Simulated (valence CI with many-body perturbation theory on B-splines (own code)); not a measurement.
Results of a calculation; reference values are marked as such.
**Sg57+: magnetic and hyperfine properties of the levels**

Method: configuration interaction combined with many-body perturbation theory (CI+MBPT): three valence electrons over a frozen Dirac-Fock core [Kr] 4d10, radial functions for each j: 7 s, 7 p, 7 d, 7 f, 4 g, 2 h, with the one-electron correlation potential Σ1, the two-electron term Σ2, the three-electron term Σ3, Breit, model QED; selected CI, second order for the rest, scaled by the run's own slope (own B-spline code, finite nucleus).

No measured spectrum was set against this ion. As an estimate, large intervals hold to a few tenths of a per cent, small ones and those within an open d or f shell to about a per cent. The list stops below the first excitations out of the core. The start configuration was taken from a lighter ion of the sequence.

A/g_I is the dipole constant over the nuclear g factor μ/I (μ in nuclear magnetons, uniformly magnetised nucleus), B/Q the quadrupole constant per barn. Both hold the static response of the core; the bare values leave it out. Large factors of s and p1/2 electrons are usually good to 5 to 10 %; those of open d and f shells near neutrality can be off by tens of per cent, and small factors of p3/2, d and f electrons come from cancelling terms and can be off by a factor of two or in sign, in half-filled shells by more. B is blank for J = 1/2, where it vanishes, and for nearly pure S terms. Energies count from the lowest level.

Levels are named by their leading jj configuration (3d3/2^4 stands for four electrons in 3d with j = 3/2), which in mixed levels can hold well under half, so a name can repeat and another be missing. Letters in brackets count levels of one name in rising energy.

```csv
Level,E (eV),g,A/g_I (MHz),A/g_I bare,B/Q (MHz/b),B/Q bare
(4f5/2^3) J=9/2,0.00,0.817,23600,23300,2160,1980
(4f5/2^3) J=3/2,9.27,0.809,23800,23400,-1130,-1030
(4f5/2^3) J=5/2,15.35,0.810,23700,23300,1430,1320
(4f5/2^2 4f7/2) J=11/2 [a],30.79,0.975,17600,17900,7860,6970
(4f5/2^2 4f7/2) J=9/2 [a],35.48,0.987,17700,18100,-7460,-6810
(4f5/2^2 4f7/2) J=13/2,38.95,0.991,17400,17900,27500,24800
(4f5/2^2 4f7/2) J=5/2 [a],39.13,0.998,16500,16900,-15800,-14300
(4f5/2^2 4f7/2) J=3/2 [a],39.49,1.242,8050,9660,-9360,-8660
(4f5/2^2 4f7/2) J=7/2 [a],39.56,0.981,17800,18200,-18100,-16400
(4f5/2^2 4f7/2) J=15/2,43.17,1.006,17100,17700,46700,42000
(4f5/2^2 4f7/2) J=7/2 [b],43.94,1.062,14000,14600,7770,6820
(4f5/2^2 4f7/2) J=5/2 [b],46.46,1.076,14300,15100,18000,16400
(4f5/2^2 4f7/2) J=1/2,46.49,0.218,50600,48200,,
(4f5/2^2 4f7/2) J=3/2 [b],46.61,1.034,16200,17000,6000,5560
(4f5/2^2 4f7/2) J=11/2 [b],46.87,1.029,15800,16400,18100,16000
(4f5/2^2 4f7/2) J=9/2 [b],50.55,1.052,14800,15500,20600,18400
(4f5/2^2 4f7/2) J=7/2 [c],64.74,1.196,10000,11500,42600,38300
(4f5/2 4f7/2^2) J=13/2 [a],65.18,1.053,14200,14800,17100,15200
(4f5/2 4f7/2^2) J=9/2 [a],70.09,1.067,14500,15200,-11800,-10500
(4f5/2 4f7/2^2) J=15/2,71.30,1.072,14000,14700,32600,29200
(4f5/2 4f7/2^2) J=11/2 [a],71.51,1.095,12600,13400,2680,2110
(4f5/2 4f7/2^2) J=7/2 [a],71.81,1.069,13700,14300,-17200,-15500
(4f5/2 4f7/2^2) J=3/2 [a],73.12,1.289,4280,5770,-3200,-2760
(4f5/2 4f7/2^2) J=5/2 [a],75.95,1.165,10200,11400,-19200,-17400
(4f5/2 4f7/2^2) J=9/2 [b],76.10,1.106,11800,12600,11600,10300
(4f5/2 4f7/2^2) J=1/2,78.31,0.425,40000,38100,,
(4f5/2 4f7/2^2) J=11/2 [b],78.44,1.076,14200,15000,5790,5170
(4f5/2 4f7/2^2) J=13/2 [b],79.03,1.046,15100,15800,23100,21000
(4f5/2 4f7/2^2) J=17/2,80.09,1.050,14700,15400,61100,55100
(4f5/2 4f7/2^2) J=3/2 [b],81.01,0.997,17000,17400,15600,14000
(4f5/2 4f7/2^2) J=5/2 [b],82.62,0.967,18900,19400,-1400,-1080
(4f5/2 4f7/2^2) J=7/2 [b],84.92,1.190,7050,7940,41300,37200
(4f5/2 4f7/2^2) J=9/2 [c],88.21,1.059,15100,15900,10700,9830
(4f5/2 4f7/2^2) J=7/2 [c],91.52,1.040,16300,17200,12100,10900
(4f7/2^3) J=15/2,101.86,1.102,11800,12500,26500,23800
(4f5/2 4f7/2^2) J=5/2 [c],102.17,0.974,19500,20100,37800,34000
(4f7/2^3) J=9/2,106.18,1.119,11600,12400,-12400,-11000
(4f7/2^3) J=11/2,109.40,1.121,11500,12400,4740,4280
(4f7/2^3) J=3/2,109.99,1.107,11700,12400,-18800,-16800
(4f7/2^3) J=5/2,120.68,1.030,13900,14200,33400,29900
```

Run time: the calculation behind this needed 51 s of wall time on one thread of Intel Xeon at 2.3 GHz. The host was shared with other jobs.
